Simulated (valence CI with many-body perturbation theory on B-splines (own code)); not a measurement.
# E1 line list for Mt26+

Computed by configuration interaction combined with many-body perturbation theory (CI+MBPT): five valence electrons over a frozen Dirac-Fock core [Xe] 4f14 5d10, a basis of 7 s, 7 p, 7 d, 7 f, 4 g, 2 h functions for each j, with the one-electron correlation potential Σ1 (screened to all orders), the two-electron term Σ2, the three-electron term Σ3, Breit, model QED; selected single and double excitations, second order for the rest, scaled by the run's own slope (own B-spline code, finite nucleus).

The last digits are not significant, and no measured levels were compared; by estimate large intervals hold to a few tenths of a per cent, small ones and those within an open d or f shell to about a per cent. Among the levels kept, up to 970 cm⁻¹ of a level comes from second order outside the variational space, and about a tenth of that is noise between levels of different J, which matters for small intervals. The start configuration was taken from a lighter ion of the sequence.

Lines 201 to 250 of 584 in falling wavelength, among levels below 24.859 eV, chosen from the strongest by gf and those to the six lowest levels. Wavelengths and rates use the calculated energies. Electric multipoles are in the length gauge, E1 and E2 with the static RPA response of the core. Weak lines are less certain than strong ones. Lines between different terms over intervals too small for the method are left out, as are lines whose strength nearly cancels. Where a level lies close to another of its J and parity, the split of strength between their lines is uncertain. The highest levels of a list are the least certain.

Levels are named by their leading jj configuration (3d3/2^4 stands for four electrons in 3d with j = 3/2), which in mixed levels can hold well under half, so a name can repeat and another be missing. Letters in brackets count levels of one name in rising energy.

| λ vac (nm) | Upper | Lower | A (s⁻¹) | S (a.u.) with core polarisation | S without |
| --- | --- | --- | --- | --- | --- |
| 192.9 | (5f5/2^3 5f7/2^2) J=9/2 [d] | (5f5/2^2 5f7/2^2 6s) J=7/2 [b] | 1.13e+04 | 3.99e-04 | 5.81e-04 |
| 192.0 | (5f5/2^3 5f7/2^2) J=11/2 [b] | (5f5/2^3 5f7/2 6s) J=11/2 [d] | 3.29e+03 | 1.38e-04 | 2.02e-04 |
| 191.1 | (5f5/2^2 5f7/2^2 6s) J=17/2 [d] | (5f5/2 5f7/2^2 6s^2) J=15/2 | 1.57e+04 | 9.73e-04 | 1.43e-03 |
| 190.9 | (5f5/2^3 5f7/2 6s) J=5/2 [a] | (5f5/2^3 6s^2) J=3/2 | 4.49e+03 | 9.25e-05 | 1.37e-04 |
| 189.9 | (5f5/2^3 5f7/2 6s) J=7/2 [e] | (5f5/2^2 5f7/2 6s^2) J=5/2 [a] | 7.82e+03 | 2.11e-04 | 3.08e-04 |
| 188.9 | (5f5/2^2 5f7/2^2 6s) J=9/2 [i] | (5f5/2 5f7/2^2 6s^2) J=11/2 [a] | 5.67e+03 | 1.89e-04 | 2.76e-04 |
| 187.9 | (5f5/2^2 5f7/2^2 6s) J=11/2 [i] | (5f5/2 5f7/2^2 6s^2) J=9/2 [a] | 5.59e+03 | 2.20e-04 | 3.19e-04 |
| 187.2 | (5f5/2^2 5f7/2^2 6s) J=7/2 [c] | (5f5/2^2 5f7/2 6s^2) J=9/2 [b] | 7.79e+03 | 2.02e-04 | 2.95e-04 |
| 186.8 | (5f5/2^2 5f7/2^2 6s) J=15/2 [e] | (5f5/2 5f7/2^2 6s^2) J=15/2 | 8.76e+03 | 4.51e-04 | 6.66e-04 |
| 186.7 | (5f5/2^3 5f7/2^2) J=7/2 [c] | (5f5/2^3 5f7/2 6s) J=7/2 [f] | 5.21e+03 | 1.34e-04 | 1.91e-04 |
| 186.6 | (5f5/2^3 5f7/2 6s) J=5/2 [e] | (5f5/2^2 5f7/2 6s^2) J=5/2 [a] | 1.34e+04 | 2.58e-04 | 3.80e-04 |
| 185.7 | (5f5/2 5f7/2^2 6s^2) J=13/2 [b] | (5f5/2^3 5f7/2 6s) J=13/2 [b] | 3.35e+03 | 1.48e-04 | 2.19e-04 |
| 185.5 | (5f5/2^2 5f7/2 6s^2) J=7/2 [b] | (5f5/2^4 6s) J=9/2 | 1.09e+03 | 2.76e-05 | 4.16e-05 |
| 185.3 | (5f5/2^3 5f7/2^2) J=13/2 [b] | (5f5/2^3 5f7/2 6s) J=11/2 [d] | 3.84e+03 | 1.69e-04 | 2.42e-04 |
| 184.6 | (5f5/2^2 5f7/2^2 6s) J=9/2 [k] | (5f5/2 5f7/2^2 6s^2) J=11/2 [b] | 4.42e+03 | 1.37e-04 | 2.03e-04 |
| 184.6 | (5f5/2^3 5f7/2^2) J=17/2 [a] | (5f5/2^2 5f7/2^2 6s) J=15/2 [a] | 2.48e+03 | 1.39e-04 | 2.04e-04 |
| 183.8 | (5f5/2^4 5f7/2) J=13/2 | (5f5/2^3 5f7/2 6s) J=15/2 [a] | 5.66e+03 | 2.43e-04 | 3.52e-04 |
| 182.7 | (5f5/2^3 5f7/2^2) J=13/2 [b] | (5f5/2^2 5f7/2^2 6s) J=13/2 [b] | 4.67e+03 | 1.97e-04 | 2.90e-04 |
| 182.3 | (5f5/2^4 5f7/2) J=7/2 [b] | (5f5/2^3 5f7/2 6s) J=7/2 [b] | 1.16e+04 | 2.77e-04 | 3.99e-04 |
| 182.2 | (5f5/2 5f7/2^3 6s) J=1/2 | (5f5/2 5f7/2^2 6s^2) J=1/2 | 3.50e+04 | 2.09e-04 | 3.08e-04 |
| 181.6 | (5f5/2^3 5f7/2^2) J=15/2 [c] | (5f5/2^2 5f7/2^2 6s) J=17/2 [b] | 9.24e+03 | 4.37e-04 | 6.40e-04 |
| 181.4 | (5f5/2^3 5f7/2 6s) J=3/2 [b] | (5f5/2^3 6s^2) J=5/2 | 1.38e+04 | 1.63e-04 | 2.33e-04 |
| 180.7 | (5f5/2^4 5f7/2) J=7/2 [b] | (5f5/2^3 5f7/2 6s) J=9/2 [b] | 7.55e+03 | 1.76e-04 | 2.55e-04 |
| 180.5 | (5f5/2^4 5f7/2) J=9/2 [a] | (5f5/2^3 5f7/2 6s) J=7/2 [a] | 8.76e+03 | 2.54e-04 | 3.67e-04 |
| 180.2 | (5f5/2 5f7/2^3 6s) J=17/2 | (5f5/2 5f7/2^2 6s^2) J=15/2 | 1.81e+04 | 9.41e-04 | 1.38e-03 |
| 179.8 | (5f5/2 5f7/2^3 6s) J=11/2 | (5f5/2 5f7/2^2 6s^2) J=11/2 [b] | 9.78e+03 | 3.37e-04 | 4.96e-04 |
| 178.8 | (5f5/2 5f7/2^3 6s) J=9/2 | (5f5/2 5f7/2^2 6s^2) J=9/2 [b] | 1.17e+04 | 3.30e-04 | 4.86e-04 |
| 178.8 | (5f5/2 5f7/2^2 6s^2) J=5/2 [b] | (5f5/2^3 5f7/2 6s) J=5/2 [c] | 8.64e+03 | 1.46e-04 | 2.14e-04 |
| 176.8 | (5f5/2^2 5f7/2^2 6s) J=15/2 [f] | (5f5/2^4 5f7/2) J=15/2 | 3.02e+03 | 1.32e-04 | 2.00e-04 |
| 176.1 | (5f5/2^3 5f7/2^2) J=11/2 [c] | (5f5/2^2 5f7/2^2 6s) J=9/2 [b] | 8.99e+03 | 2.91e-04 | 4.19e-04 |
| 175.6 | (5f5/2^3 5f7/2 6s) J=9/2 [e] | (5f5/2^2 5f7/2 6s^2) J=9/2 [a] | 8.81e+03 | 2.36e-04 | 3.43e-04 |
| 174.9 | (5f7/2^3 6s^2) J=11/2 | (5f5/2^2 5f7/2^2 6s) J=11/2 [c] | 6.98e+03 | 2.21e-04 | 3.24e-04 |
| 174.5 | (5f5/2^4 5f7/2) J=11/2 [b] | (5f5/2^3 5f7/2 6s) J=11/2 [c] | 3.19e+04 | 1.00e-03 | 1.46e-03 |
| 173.3 | (5f5/2^3 5f7/2^2) J=11/2 [c] | (5f5/2^3 5f7/2 6s) J=11/2 [d] | 5.05e+03 | 1.56e-04 | 2.30e-04 |
| 172.9 | (5f5/2^4 5f7/2) J=5/2 [b] | (5f5/2^3 5f7/2 6s) J=3/2 [b] | 1.08e+04 | 1.66e-04 | 2.45e-04 |
| 172.3 | (5f5/2^4 5f7/2) J=11/2 [a] | (5f5/2^3 5f7/2 6s) J=13/2 [a] | 1.18e+04 | 3.57e-04 | 5.16e-04 |
| 172.2 | (5f5/2^2 5f7/2^2 6s) J=9/2 [j] | (5f5/2^2 5f7/2 6s^2) J=7/2 [c] | 1.81e+04 | 4.56e-04 | 6.69e-04 |
| 172.1 | (5f5/2^2 5f7/2 6s^2) J=7/2 [a] | (5f5/2^4 6s) J=7/2 | 5.30e+03 | 1.07e-04 | 1.58e-04 |
| 172.1 | (5f5/2^5) J=5/2 | (5f5/2^4 6s) J=7/2 | 2.66e+03 | 4.01e-05 | 5.70e-05 |
| 171.7 | (5f5/2^3 5f7/2^2) J=15/2 [b] | (5f5/2^2 5f7/2^2 6s) J=17/2 [a] | 3.16e+03 | 1.27e-04 | 1.84e-04 |
| 171.2 | (5f5/2^2 5f7/2^2 6s) J=5/2 [i] | (5f5/2 5f7/2^2 6s^2) J=7/2 [a] | 1.28e+04 | 1.90e-04 | 2.75e-04 |
| 171.2 | (5f5/2^3 5f7/2 6s) J=5/2 [c] | (5f5/2^3 6s^2) J=5/2 | 4.33e+04 | 6.43e-04 | 9.47e-04 |
| 170.7 | (5f5/2^3 5f7/2^2) J=9/2 [a] | (5f5/2^3 5f7/2 6s) J=9/2 [d] | 5.93e+03 | 1.46e-04 | 2.11e-04 |
| 169.9 | (5f5/2^3 5f7/2^2) J=11/2 [c] | (5f5/2^2 5f7/2^2 6s) J=11/2 [c] | 1.93e+04 | 5.60e-04 | 8.11e-04 |
| 169.2 | (5f5/2^2 5f7/2^2 6s) J=9/2 [k] | (5f5/2^4 5f7/2) J=7/2 [b] | 5.41e+03 | 1.29e-04 | 1.90e-04 |
| 168.2 | (5f5/2^4 5f7/2) J=3/2 [b] | (5f5/2^3 5f7/2 6s) J=3/2 [c] | 2.76e+04 | 2.60e-04 | 3.78e-04 |
| 168.1 | (5f5/2^2 5f7/2^2 6s) J=9/2 [k] | (5f5/2 5f7/2^2 6s^2) J=9/2 [b] | 8.85e+03 | 2.07e-04 | 3.02e-04 |
| 168.0 | (5f5/2 5f7/2^2 6s^2) J=7/2 [b] | (5f5/2^3 5f7/2 6s) J=9/2 [d] | 6.82e+03 | 1.28e-04 | 1.87e-04 |
| 167.9 | (5f5/2^3 5f7/2^2) J=5/2 [d] | (5f5/2^2 5f7/2^2 6s) J=5/2 [b] | 6.09e+04 | 8.53e-04 | 1.23e-03 |
| 167.7 | (5f5/2^3 5f7/2 6s) J=5/2 [d] | (5f5/2^3 6s^2) J=5/2 | 1.24e+03 | 1.73e-05 | 2.61e-05 |

The run behind this took 25 min on one thread of Intel Xeon at 2.3 GHz. The host was shared with other jobs.
